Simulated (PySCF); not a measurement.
**[Tl(CN)2]+ at several levels of theory**

Computed with PySCF 2.14.0 (density fitting, no spin-orbit coupling) at the geometry relaxed with BP86:

```xyz
5
[Tl(CN)2]+ (singlet)
Tl    0.0000    0.0000    0.6820
C     2.0531    0.0000    0.6830
N     3.2298    0.0000    0.6862
C    -2.0531    0.0000    0.6830
N    -3.2298    0.0000    0.6862
```

```
level                                              basis    state  HOMO (eV)  gap (eV)  charge on Tl1 (e)  dipole about the centre of mass (D)  largest force component (eV/Å)
 BP86     Tl def2-SVP with ECP60, C def2-SVP, N def2-SVP  singlet     -14.30      4.56               0.73                                 0.01                            0.01
 BP86  Tl def2-TZVP with ECP60, C def2-TZVP, N def2-TZVP  singlet     -14.40      4.69               1.63                                 0.01                            0.92
 BP86          Tl x2c-SVPall, C x2c-SVPall, N x2c-SVPall  singlet     -14.29      4.59               0.94                                 0.01                            0.27
```

Charges are Mulliken's, which hang on the basis. The relaxation used the grid (50, 194), these runs (75, 302) or, all-electron (x2c bases, spin-free X2C Hamiltonian), (99, 590).

Question: Order these levels, in the first row's basis, by the HOMO–LUMO gap they give here, smallest first.
A. CAM-B3LYP
B. BLYP
C. PBE0
D. PBE

Answer: B (4.49 eV), D (4.55 eV), C (6.88 eV), A (9.13 eV).

Question: And their other results?

Answer: 
```
    level    state  HOMO (eV)  gap (eV)  charge on Tl1 (e)  dipole about the centre of mass (D)  largest force component (eV/Å)
CAM-B3LYP  singlet     -17.11      9.13               0.80                                 0.01                            2.54
     BLYP  singlet     -14.02      4.49               0.69                                 0.01                            0.27
      PBE  singlet     -14.15      4.55               0.71                                 0.01                            0.09
     PBE0  singlet     -15.77      6.88               0.82                                 0.01                            1.93
```

In the first row's basis the gap widens with exact exchange: 4.5 to 4.6 eV for BLYP, PBE, BP86 (none); 6.9 eV for PBE0 (a fixed share); 9.1 eV for CAM-B3LYP (rising or full at long range).

Cost: 7 timed runs behind this (inputs of 5 atoms) took 2.4 to 16 s of wall time each (median 3.2 s), on 2 threads of Arm Neoverse V1. The hosts were shared, so the times are rough.
